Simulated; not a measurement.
Results at the PBE0-D4/def2-TZVP geometry: LUMO energy (B3LYP/def2-TZVPP) -0.70 eV; LUMO energy (PBE0/def2-TZVPP) -0.46 eV; HOMO–LUMO gap (PBE0/def2-TZVPP) 6.86 eV.

Task: Which molecule gave them?
A. `[SiH3]C1CO1`
B. `CC[Si]O`
C. `CC1O[SiH2]1`
D. `C[SiH]1CO1`

Result: C. The others give `CC[Si]O`: -1.67, -1.48, 4.72; `C[SiH]1CO1`: -0.12, 0.12, 7.49; `[SiH3]C1CO1`: 0.41, 0.65, 8.46.

B3LYP here is the variant with VWN-RPA as its local correlation; programs differ in this.

Wall-clock times of runs on species here: PBE0-D4/def2-TZVP vibrational analysis (4 runs), 71 s to 2.6 min each. They ran on 2 to 4 threads of Arm Neoverse V2 or Intel Xeon 6975P-C (where recorded). Some shared hosts; development build.
